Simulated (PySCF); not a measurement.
**Unknown compound**

Molecular formula: C$_{3}$H$_{7}$N$_{3}$OSi. Simulated spectra:

¹H NMR (300 MHz, computed): δ 5.83 (br s, 1H), 5.02 (s, 1H), 3.21 (s, 3H), 0.88 (br s, 2H).

¹³C{¹H} NMR (computed): δ 177.9 (C), 126.9 (C), 24.6 (CH3).

PySCF 2.14.0 with density-fitted response routines calculation with GFN2-xTB geometry and NMR shieldings at PBE0/pcSseg-1/GIAO; one computed conformer, averaged over atoms made equivalent by symmetry, fast rotation or ring inversion, in vacuum, non-relativistic.

References, each an isolated molecule treated in the same way: ¹H and ¹³C against TMS.

Problem. What is the structure?

Solution. 
- Rings plus π bonds: 3 (no ring in the answer).
- 3 carbon signals for 3 carbons: no two carbons are equivalent.
- Carbon types of the structure: 2 × C, 1 × CH3, leaving 4 H on heteroatoms.
- δC 177.9: carbonyl carbon.
- δC 126.9: nitrile carbon; typical of a nitrile.
- δC 24.6: methyl carbon bonded to N.
- δH 5.83: hydrogen on an amide-type nitrogen; labile proton, position sensitive to the medium.
- δH 5.02: hydrogen on a silicon bonded to 2 C, N.
- δH 3.21: hydrogen on a methyl carbon bonded to N; its carbon carries N, an electronegative neighbour.
- δH 0.88: hydrogen on a nitrogen bonded to Si; exchangeable; this is the value without hydrogen bonding to other molecules.

The compound is SMILES CNC(=O)[Si@@H](N)C#N.

The data come from this structure; uniqueness wasn't tested.

OH and NH positions are those of a molecule without intermolecular hydrogen bonds; in solution they move with solvent, concentration and temperature, and exchange usually removes their couplings. Shifts are as computed. Against solution values, carbons near 30 ppm lie about +3 ppm off and those near 130 ppm about +5 ppm. Of 1309 compounds with measured shifts, 239 miss one by over three times the rms of a fit or turn the order of signals round; such compounds aren't used in these exercises. Hydrogen bonding in solution deshields acid and N–H amide carbonyl carbons by as much as 10 ppm beyond these values. No couplings were computed; multiplicities are counted from neighbouring protons, with m where these are inequivalent, close in shift, in a saturated or five-membered ring or joined by F or P, and br s for small geminal =CH2 splittings.

Time and hardware: the PBE0/pcSseg-1 NMR shielding run behind this (15 atoms in its input) needed 50 s (wall time) on one thread of Arm Neoverse N1, with a peak memory of 0.75 GiB. The host was shared, so the time is rough.
